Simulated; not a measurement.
**Molecular dynamics of BH₅InNOS**

Input:

```yaml
crystal:
  periodic: [false, false, false]
  atoms:
    - { symbol: "N", position_ang: [0.904019, 1.231147, 1.626558] }
    - { symbol: In, position_ang: [0.694623, 0.246165, -0.128818] }
    - { symbol: O, position_ang: [1.938414, 1.15088, -1.411387] }
    - { symbol: B, position_ang: [-0.521689, -1.565006, -0.563007] }
    - { symbol: S, position_ang: [-2.297239, -1.687442, -0.919377] }
    - { symbol: H, position_ang: [1.698058, 1.842186, 1.738888] }
    - { symbol: H, position_ang: [0.659783, 0.818282, 2.511716] }
    - { symbol: H, position_ang: [1.993176, 0.780323, -2.287995] }
    - { symbol: H, position_ang: [-1.923899, -2.286749, 0.286038] }
    - { symbol: H, position_ang: [-3.145256, -0.529774, -0.852616] }
basis:
  gaussian: { orbitals: def2-SVP }
hamiltonian:
  xc: { name: BHLYP }
md:
  timestep: 0.5
  n_steps: 200
  ensemble: nve
  temperature: 100.0
  initial_velocities: maxwell_boltzmann
  seed: 9306
```

Run as:

```bash
$ dft run input.yaml --threads 2 --pin off --max-ram 3072MiB --backend cpu --events-out ev --progress --plain --runs-dir out
```

It starts at the highest image of a converged band. Of that band: Neighbouring images differ by up to 3.2 eV, so the band resolves the path poorly. A vibrational analysis at the climbing image gives one clearly imaginary mode, 1421i cm⁻¹: a first-order saddle point.

Output, in part (one step line in 4, the closing report, with atoms numbered from 0):

```
md step     0: t =     0.00 fs  T =   100.0 K  F+E_penalty+E_count = -20288.33124792 eV  E_kin = 0.103408 eV  conserved = -20288.22783992 eV  (35 SCF iters)
md step     4: t =     2.00 fs  T =    81.4 K  F+E_penalty+E_count = -20288.31158232 eV  E_kin = 0.084214 eV  conserved = -20288.22736868 eV  (33 SCF iters)
md step     8: t =     4.00 fs  T =    94.4 K  F+E_penalty+E_count = -20288.32522323 eV  E_kin = 0.097660 eV  conserved = -20288.22756277 eV  (34 SCF iters)
md step    12: t =     6.00 fs  T =   128.4 K  F+E_penalty+E_count = -20288.36021500 eV  E_kin = 0.132795 eV  conserved = -20288.22741974 eV  (34 SCF iters)
md step    16: t =     8.00 fs  T =   200.3 K  F+E_penalty+E_count = -20288.43459961 eV  E_kin = 0.207135 eV  conserved = -20288.22746430 eV  (34 SCF iters)
md step    20: t =    10.00 fs  T =   311.5 K  F+E_penalty+E_count = -20288.54967189 eV  E_kin = 0.322091 eV  conserved = -20288.22758044 eV  (36 SCF iters)
md step    24: t =    12.00 fs  T =   441.3 K  F+E_penalty+E_count = -20288.68438397 eV  E_kin = 0.456320 eV  conserved = -20288.22806369 eV  (39 SCF iters)
md step    28: t =    14.00 fs  T =   494.4 K  F+E_penalty+E_count = -20288.73969797 eV  E_kin = 0.511285 eV  conserved = -20288.22841279 eV  (43 SCF iters)
md step    32: t =    16.00 fs  T =   413.3 K  F+E_penalty+E_count = -20288.65520798 eV  E_kin = 0.427387 eV  conserved = -20288.22782144 eV  (40 SCF iters)
md step    36: t =    18.00 fs  T =   311.3 K  F+E_penalty+E_count = -20288.54950195 eV  E_kin = 0.321880 eV  conserved = -20288.22762146 eV  (40 SCF iters)
md step    40: t =    20.00 fs  T =   267.5 K  F+E_penalty+E_count = -20288.50375742 eV  E_kin = 0.276616 eV  conserved = -20288.22714101 eV  (33 SCF iters)
md step    44: t =    22.00 fs  T =   362.2 K  F+E_penalty+E_count = -20288.60229304 eV  E_kin = 0.374539 eV  conserved = -20288.22775394 eV  (43 SCF iters)
md step    48: t =    24.00 fs  T =   485.8 K  F+E_penalty+E_count = -20288.73041881 eV  E_kin = 0.502324 eV  conserved = -20288.22809457 eV  (41 SCF iters)
md step    52: t =    26.00 fs  T =   541.4 K  F+E_penalty+E_count = -20288.78797156 eV  E_kin = 0.559815 eV  conserved = -20288.22815660 eV  (40 SCF iters)
md step    56: t =    28.00 fs  T =   502.1 K  F+E_penalty+E_count = -20288.74720025 eV  E_kin = 0.519218 eV  conserved = -20288.22798250 eV  (39 SCF iters)
md step    60: t =    30.00 fs  T =   419.3 K  F+E_penalty+E_count = -20288.66100164 eV  E_kin = 0.433627 eV  conserved = -20288.22737447 eV  (40 SCF iters)
md step    64: t =    32.00 fs  T =   414.3 K  F+E_penalty+E_count = -20288.65586925 eV  E_kin = 0.428462 eV  conserved = -20288.22740712 eV  (40 SCF iters)
md step    68: t =    34.00 fs  T =   505.0 K  F+E_penalty+E_count = -20288.74965020 eV  E_kin = 0.522182 eV  conserved = -20288.22746795 eV  (39 SCF iters)
md step    72: t =    36.00 fs  T =   652.2 K  F+E_penalty+E_count = -20288.90273703 eV  E_kin = 0.674477 eV  conserved = -20288.22826049 eV  (37 SCF iters)
md step    76: t =    38.00 fs  T =   707.7 K  F+E_penalty+E_count = -20288.95991954 eV  E_kin = 0.731822 eV  conserved = -20288.22809780 eV  (39 SCF iters)
md step    80: t =    40.00 fs  T =   672.8 K  F+E_penalty+E_count = -20288.92395795 eV  E_kin = 0.695755 eV  conserved = -20288.22820313 eV  (38 SCF iters)
md step    84: t =    42.00 fs  T =   552.0 K  F+E_penalty+E_count = -20288.79856172 eV  E_kin = 0.570775 eV  conserved = -20288.22778715 eV  (38 SCF iters)
md step    88: t =    44.00 fs  T =   434.3 K  F+E_penalty+E_count = -20288.67649433 eV  E_kin = 0.449148 eV  conserved = -20288.22734585 eV  (38 SCF iters)
md step    92: t =    46.00 fs  T =   407.3 K  F+E_penalty+E_count = -20288.64889757 eV  E_kin = 0.421205 eV  conserved = -20288.22769214 eV  (39 SCF iters)
md step    96: t =    48.00 fs  T =   417.6 K  F+E_penalty+E_count = -20288.65963328 eV  E_kin = 0.431852 eV  conserved = -20288.22778173 eV  (40 SCF iters)
md step   100: t =    50.00 fs  T =   416.5 K  F+E_penalty+E_count = -20288.65887256 eV  E_kin = 0.430698 eV  conserved = -20288.22817459 eV  (40 SCF iters)
md step   104: t =    52.00 fs  T =   342.1 K  F+E_penalty+E_count = -20288.58142218 eV  E_kin = 0.353723 eV  conserved = -20288.22769922 eV  (41 SCF iters)
md step   108: t =    54.00 fs  T =   266.7 K  F+E_penalty+E_count = -20288.50354949 eV  E_kin = 0.275818 eV  conserved = -20288.22773166 eV  (41 SCF iters)
md step   112: t =    56.00 fs  T =   211.8 K  F+E_penalty+E_count = -20288.44630881 eV  E_kin = 0.219012 eV  conserved = -20288.22729639 eV  (32 SCF iters)
md step   116: t =    58.00 fs  T =   252.2 K  F+E_penalty+E_count = -20288.48832140 eV  E_kin = 0.260829 eV  conserved = -20288.22749279 eV  (40 SCF iters)
md step   120: t =    60.00 fs  T =   358.3 K  F+E_penalty+E_count = -20288.59830743 eV  E_kin = 0.370481 eV  conserved = -20288.22782597 eV  (42 SCF iters)
md step   124: t =    62.00 fs  T =   447.8 K  F+E_penalty+E_count = -20288.69118248 eV  E_kin = 0.463029 eV  conserved = -20288.22815306 eV  (41 SCF iters)
md step   128: t =    64.00 fs  T =   454.1 K  F+E_penalty+E_count = -20288.69770948 eV  E_kin = 0.469618 eV  conserved = -20288.22809158 eV  (41 SCF iters)
md step   132: t =    66.00 fs  T =   411.0 K  F+E_penalty+E_count = -20288.65233768 eV  E_kin = 0.424972 eV  conserved = -20288.22736591 eV  (38 SCF iters)
md step   136: t =    68.00 fs  T =   447.2 K  F+E_penalty+E_count = -20288.69007743 eV  E_kin = 0.462398 eV  conserved = -20288.22767945 eV  (38 SCF iters)
md step   140: t =    70.00 fs  T =   532.4 K  F+E_penalty+E_count = -20288.77813048 eV  E_kin = 0.550511 eV  conserved = -20288.22761927 eV  (39 SCF iters)
md step   144: t =    72.00 fs  T =   648.1 K  F+E_penalty+E_count = -20288.89840851 eV  E_kin = 0.670181 eV  conserved = -20288.22822773 eV  (39 SCF iters)
md step   148: t =    74.00 fs  T =   682.7 K  F+E_penalty+E_count = -20288.93424797 eV  E_kin = 0.706015 eV  conserved = -20288.22823307 eV  (39 SCF iters)
md step   152: t =    76.00 fs  T =   616.5 K  F+E_penalty+E_count = -20288.86576249 eV  E_kin = 0.637498 eV  conserved = -20288.22826471 eV  (39 SCF iters)
md step   156: t =    78.00 fs  T =   463.4 K  F+E_penalty+E_count = -20288.70694414 eV  E_kin = 0.479146 eV  conserved = -20288.22779832 eV  (39 SCF iters)
md step   160: t =    80.00 fs  T =   338.0 K  F+E_penalty+E_count = -20288.57658612 eV  E_kin = 0.349511 eV  conserved = -20288.22707473 eV  (30 SCF iters)
md step   164: t =    82.00 fs  T =   385.4 K  F+E_penalty+E_count = -20288.62610313 eV  E_kin = 0.398567 eV  conserved = -20288.22753596 eV  (41 SCF iters)
md step   168: t =    84.00 fs  T =   526.3 K  F+E_penalty+E_count = -20288.77229272 eV  E_kin = 0.544190 eV  conserved = -20288.22810320 eV  (33 SCF iters)
md step   172: t =    86.00 fs  T =   604.6 K  F+E_penalty+E_count = -20288.85393171 eV  E_kin = 0.625254 eV  conserved = -20288.22867733 eV  (39 SCF iters)
md step   176: t =    88.00 fs  T =   511.6 K  F+E_penalty+E_count = -20288.75693206 eV  E_kin = 0.528999 eV  conserved = -20288.22793294 eV  (38 SCF iters)
md step   180: t =    90.00 fs  T =   370.2 K  F+E_penalty+E_count = -20288.61048260 eV  E_kin = 0.382793 eV  conserved = -20288.22768959 eV  (41 SCF iters)
md step   184: t =    92.00 fs  T =   264.3 K  F+E_penalty+E_count = -20288.50055472 eV  E_kin = 0.273354 eV  conserved = -20288.22720114 eV  (41 SCF iters)
md step   188: t =    94.00 fs  T =   281.7 K  F+E_penalty+E_count = -20288.51886233 eV  E_kin = 0.291324 eV  conserved = -20288.22753822 eV  (43 SCF iters)
md step   192: t =    96.00 fs  T =   367.6 K  F+E_penalty+E_count = -20288.60796497 eV  E_kin = 0.380178 eV  conserved = -20288.22778721 eV  (42 SCF iters)
md step   196: t =    98.00 fs  T =   452.4 K  F+E_penalty+E_count = -20288.69580119 eV  E_kin = 0.467866 eV  conserved = -20288.22793538 eV  (39 SCF iters)
md step   200: t =   100.00 fs  T =   487.8 K  F+E_penalty+E_count = -20288.73253434 eV  E_kin = 0.504404 eV  conserved = -20288.22813053 eV  (35 SCF iters)
Total energy: -20288.73273635 eV, -745.5971758637 hartree
Atom 0 at     1.041637     1.215219     1.632030 Å, force     0.149146    -0.248741    -0.587446 eV/Å
Atom 1 at     0.669858     0.238444    -0.093913 Å, force     0.328138     0.745233     0.004245 eV/Å
Atom 2 at     1.785156     1.081731    -1.519967 Å, force     0.401718     0.238703    -0.167431 eV/Å
Atom 3 at    -0.405552    -1.528595    -0.614090 Å, force    -1.143485    -0.966759     0.285979 eV/Å
Atom 4 at    -2.208340    -1.633812    -0.962803 Å, force     0.916460    -0.077395    -0.455512 eV/Å
Atom 5 at     1.689510     1.973756     1.542276 Å, force     0.124966     0.284709     0.228722 eV/Å
Atom 6 at     0.542476     1.226376     2.497471 Å, force    -0.143831    -0.008896     0.158373 eV/Å
Atom 7 at     2.079721     0.547161    -2.256025 Å, force    -0.132345     0.052007     0.183402 eV/Å
Atom 8 at    -2.590480    -2.402468     0.066181 Å, force    -0.369686     0.066010    -0.147370 eV/Å
Atom 9 at    -3.171186    -0.618421    -0.853396 Å, force    -0.131082    -0.084872     0.497038 eV/Å
Dipole moment:    -1.063251    -0.276198     0.181034 e Å
```

The run went to its last step. The conserved energy stayed within 0.084 meV per atom of its start (net change -0.029 meV per atom), so the integration is sound. The system heated up, since it started high on the potential surface and ran downhill. A run of 0.1 ps of so small a system gives no equilibrium averages. The orbitals stay closed-shell, which can raise the energy where a bond breaks towards radicals; this wasn't checked here.

The step under study would form S5–H9 and break B4–H9. These pairs go: S5–H9 1.40 → 1.34 Å, B4–H9 1.79 → 2.45 Å. In the last frame they stand as after the step (other bonds may differ from the relaxed reactants and products). It ends as one piece, BH5InNOS. Pairs count as bonded within 1.25 times the sum of covalent radii (0.12 Å more for H–H).

Last frame:

```xyz
10
Properties=species:S:1:pos:R:3
N 1.042 1.215 1.632
In 0.670 0.238 -0.094
O 1.785 1.082 -1.520
B -0.406 -1.529 -0.614
S -2.208 -1.634 -0.963
H 1.690 1.974 1.542
H 0.542 1.226 2.498
H 2.080 0.547 -2.256
H -2.591 -2.402 0.066
H -3.171 -0.618 -0.853
```

The run took 10 min on 2 threads of Arm Neoverse V2 (shared host), peak memory 0.27 GiB.
